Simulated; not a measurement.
Results of a calculation; reference values are marked as such.
Ge XVIII, 15 electrons, occupied as [Ne] 3s2 3p3 (the NIST ground configuration). Code: a radial shooting solver on a logarithmic mesh with Libxc functionals. Model: Dirac Kohn-Sham, relativistic LDA (MacDonald-Vosko exchange, VWN5 correlation), spin-unpolarised, spherical densities, finite nucleus; open shells fill j = l - 1/2 first; Fermi nuclear charge, rms radius 4.0742 fm.

Unscreened Slater integrals over Kohn-Sham orbitals (cm^-1). Large and small components are both included.

integral           value
F0(3p3/2,3p3/2)   373200
F2(3p3/2,3p3/2)   188700
F0(3p3/2,3p1/2)   375240
G2(3p3/2,3p1/2)   189330
F0(3p3/2,3s1/2)   369890
G1(3p3/2,3s1/2)   242430
F0(3p3/2,2p3/2)   496250
F2(3p3/2,2p3/2)   120080
G0(3p3/2,2p3/2)    48203
G2(3p3/2,2p3/2)    52124
F0(3p1/2,3p1/2)   377330
F0(3p1/2,3s1/2)   371830
G1(3p1/2,3s1/2)   242410
F0(3p1/2,2p3/2)   500960
G2(3p1/2,2p3/2)    51900
F0(3s1/2,3s1/2)   367400
F0(3s1/2,2p3/2)   482600
G1(3s1/2,2p3/2)    47526
F0(2p3/2,2p3/2)  1092700
F2(2p3/2,2p3/2)   518080

Time and hardware: the calculation behind this took 0.05 s (wall time) on one thread (processor not recorded).
